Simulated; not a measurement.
Reactions of CH$_{5}$BCl$_{2}$Sn, SMILES `B[CH2][SnH]([Cl])[Cl]`.

Calculated with an electronic-structure code (gas phase, PBE0-D4/def2-TZVP geometries, no zero-point term in ΔE). CCSD(T)/CBS adds triple-zeta CCSD(T) − MP2 to the extrapolated MP2 energy (def2 sets, frozen cores). This one scheme is used for every species. Elements past krypton have def2 core potentials. For Br, Ge, I, Se, Sn outer-core shells are correlated without core-valence functions, which leaves a few kJ/mol of doubt a bond. Scalar relativity is left out up to krypton. One conformer a species, not always the lowest.

| reaction | CCSD(T)/CBS(def2) (kJ/mol) |
| --- | --- |
| `B[CH2][SnH]([Cl])[Cl]` + `BN` → `BCBN` + `[Cl][SnH2][Cl]` | 12 |
| `B[CH2][SnH]([Cl])[Cl]` + `C[NH][GeH2][Cl]` → `B[CH2][SnH2][Cl]` + `C[NH][GeH]([Cl])[Cl]` | ? |
| `B[CH2][SnH]([Cl])[Cl]` + CH₃OH → `C[O][SnH]([Cl])[Cl]` + `BC` | ? |
| `B[CH2][SnH]([Cl])[Cl]` + `OC(F)=[Se]` → `BCOC(F)=[Se]` + `[Cl][SnH2][Cl]` | 105 |
| `B[CH2][SnH]([Cl])[Cl]` + `BrCI` → `[Cl][SnH]([Cl])[Br]` + `BCCI` | -108 |
| `B[CH2][SnH]([Cl])[Cl]` + CH₃NH₂ → `C[NH][SnH]([Cl])[Cl]` + `BC` | 13 |

**Question.** Fill in the missing values. (An estimate is asked.)

**Answer.** Computed: `B[CH2][SnH]([Cl])[Cl]` + `C[NH][GeH2][Cl]` → `B[CH2][SnH2][Cl]` + `C[NH][GeH]([Cl])[Cl]`: +20.2 kJ/mol; `B[CH2][SnH]([Cl])[Cl]` + CH₃OH → `C[O][SnH]([Cl])[Cl]` + `BC`: -7.5 kJ/mol.

Largest T1 diagnostic: 0.016, for `OC(F)=[Se]`.

Wall times of runs on species here: PBE0-D4/def2-TZVP vibrational analysis (14 runs), 9 s to 6 min each. They ran on 2 to 4 threads of various AMD EPYC, Arm Neoverse and Intel Xeon processors (where recorded), plus one NVIDIA H100 GPU for one of the runs. Some shared hosts and GPUs; development build.
